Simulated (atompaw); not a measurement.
# PBE PAW (atompaw) dataset for tantalum, non-relativistic all-electron reference.

- Element: tantalum
- Generator: atompaw 4.2.0.5
- Type: PAW
- Functional: PBE
- Relativity: non-relativistic
- Frozen core: [Kr] 4d10 4f14
- Valence charge: 13
- Reference configuration: 5s2 5p6 5d3 6s2 6p0
- Partial waves: 5s (bound): rc 1.50 bohr; 6s (bound): rc 2.35 bohr; 5p (bound): rc 2.20 bohr; 6p (bound, empty): rc 2.15 bohr; 5d (bound): rc 2.35 bohr; 5d channel at 0.8 Ry: rc 2.35 bohr
- Local potential: vpsmatchnc scheme with l = 3 at 0 Ry, radius 2.10 bohr
- Core correction: smooth core density matched at 1.25 bohr
- Augmentation charge: besselshape compensation charge, radius 2.20 bohr; PAW radius 2.35 bohr; waves and projectors: custom rrkj gramschmidtortho

All-electron outer shells of the reference configuration (PBE, non-relativistic, ld1.x):

| shell | level (eV) | outermost node (bohr) | outermost maximum (bohr) |
| --- | --- | --- | --- |
| 4d | -225.07 | 0.22 | 0.47 |
| 5s | -60.36 | 0.59 | 1.07 |
| 5p | -37.29 | 0.61 | 1.17 |
| 4f | -32.37 | – | 0.44 |
| 5d | -4.77 | 0.65 | 1.54 |
| 6s | -4.59 | 1.45 | 3.07 |
| 6p | -1.50 | 1.65 | 3.99 |

(1) Does the generator finish with these settings?

Results:

(1) No. atompaw 4.2.0.5 stopped with "atompaw: The overlap operator has at least one negative eigenvalue!": the overlap operator built from these waves and projectors is not positive definite.

Timing: the atompaw run behind this lasted 0.71 s of wall time on one thread (processor not recorded).
